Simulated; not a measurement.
Species: Bh III. Configuration: [Rn] 5f14 6d4 7s1 (the NIST ground configuration). Calculated with a radial shooting solver on a logarithmic mesh with Libxc functionals: scalar-relativistic Kohn-Sham, PBE, spin-unpolarised, spherical densities, point nucleus.

Radial electron density D(r) = 4 pi r^2 rho(r):

| r (bohr) | D(r) (e/bohr) |
|---|---|
| 0.0007482 | 39.26 |
| 0.0008711 | 46.17 |
| 0.001022 | 54.47 |
| 0.00119 | 63.40 |
| 0.001385 | 73.33 |
| 0.001626 | 84.81 |
| 0.001893 | 96.53 |
| 0.002203 | 108.8 |
| 0.002586 | 121.9 |
| 0.00301 | 134.0 |
| 0.003532 | 145.6 |
| 0.004112 | 154.8 |
| 0.004787 | 161.4 |
| 0.005618 | 164.8 |
| 0.00654 | 164.3 |
| 0.007614 | 160.3 |
| 0.008935 | 153.3 |
| 0.0104 | 146.0 |
| 0.01211 | 140.5 |
| 0.01421 | 140.1 |
| 0.01654 | 147.1 |
| 0.01926 | 162.0 |
| 0.0226 | 183.8 |
| 0.02631 | 204.7 |
| 0.03063 | 218.6 |
| 0.03594 | 219.4 |
| 0.04185 | 206.6 |
| 0.04871 | 187.9 |
| 0.05717 | 175.1 |
| 0.06655 | 179.6 |
| 0.0781 | 199.5 |
| 0.09092 | 216.7 |
| 0.1058 | 213.9 |
| 0.1242 | 186.4 |
| 0.1446 | 156.2 |
| 0.1683 | 145.5 |
| 0.1975 | 157.9 |
| 0.23 | 167.7 |
| 0.2677 | 152.0 |
| 0.3142 | 112.3 |
| 0.3658 | 78.22 |
| 0.4258 | 64.67 |
| 0.4997 | 65.44 |
| 0.5817 | 64.22 |
| 0.6772 | 54.96 |
| 0.7947 | 41.52 |
| 0.9252 | 30.63 |
| 1.077 | 22.63 |
| 1.264 | 16.11 |
| 1.471 | 11.06 |
| 1.727 | 7.013 |
| 2.01 | 4.396 |
| 2.34 | 2.692 |
| 2.746 | 1.519 |
| 3.197 | 0.7881 |
| 3.722 | 0.3466 |
| 4.368 | 0.1158 |
| 5.085 | 0.03104 |
| 5.919 | 0.006022 |
| 6.946 | 0.0007165 |

D(r) has 5 maxima, at r = 0.00594, 0.0334, 0.0969, 0.228, 0.528 bohr, and minima at 0.0133, 0.0595, 0.166, 0.447 bohr, inside which lie 1.79, 10.60, 30.26, 63.00 electrons.

Timing: the run behind this took 0.21 s of wall time on one thread (processor not recorded).
